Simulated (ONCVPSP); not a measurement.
**gadolinium: excitation energies, all-electron against ONCV**

gadolinium, optimised norm-conserving Vanderbilt (ONCV), made with ONCVPSP 4.0.1 (PBE, scalar-relativistic). Core [Kr] 4d10, reference 4f6.5 5s2 5p6 5d1.5 6s2. Waves: 5s+6s: rc 2.45 bohr, ncon 5, nbas 10, qcut 4.8 1/bohr, 2 projectors; 5p: rc 2.00 bohr, ncon 4, nbas 9, qcut 8.7 1/bohr, 3 projectors, debl 3.2 Ha; 5d: rc 2.70 bohr, ncon 4, nbas 8, qcut 5.3 1/bohr, 2 projectors, debl 0.6 Ha; 4f: rc 1.20 bohr, ncon 4, nbas 7, qcut 15.3 1/bohr, 2 projectors, debl 4 Ha. Local part: polynomial inside 0.90 bohr (lpopt 5, dvloc0 2 Ha). Core correction: Teter function, fcfact 3, rcfact 1.55.

Energies are relative to the spin-unpolarised reference configuration 4f6.5 5s2 5p6 5d1.5 6s2; without spin polarisation the order of configurations can differ from experiment. Not all tests gave a result: 1 of 4 tests not solved or not reliable.

```tsv
valence configuration	charge	ΔE all-electron (eV)	error AE − PS (meV)
4f7 5s2 5p6 5d1 6s2	0	-3.764	-37
4f7 5s2 5p6 5d1 6s1	+1	2.882	-18
4f7 5s2 5p6 5d1 6s0	+2	14.982	+7.3
```

Levels in the configuration 4f7 5s2 5p6 5d1 6s2:

| level | all-electron (eV) | pseudo (eV) |
| --- | --- | --- |
| 4f | -8.697 | -8.682 |
| 5s | -49.741 | -49.439 |
| 5p | -27.265 | -27.300 |
| 5d | -2.533 | -2.569 |
| 6s | -4.126 | -4.110 |

Note: ghosts flagged at negative energy: s at -193.3 eV; GHOST(+) flagged for p at 193.7 eV. A true bound ghost makes a file unfit for plane-wave use.

The ONCVPSP run behind this needed 4.6 s (wall time) on one thread (processor not recorded).
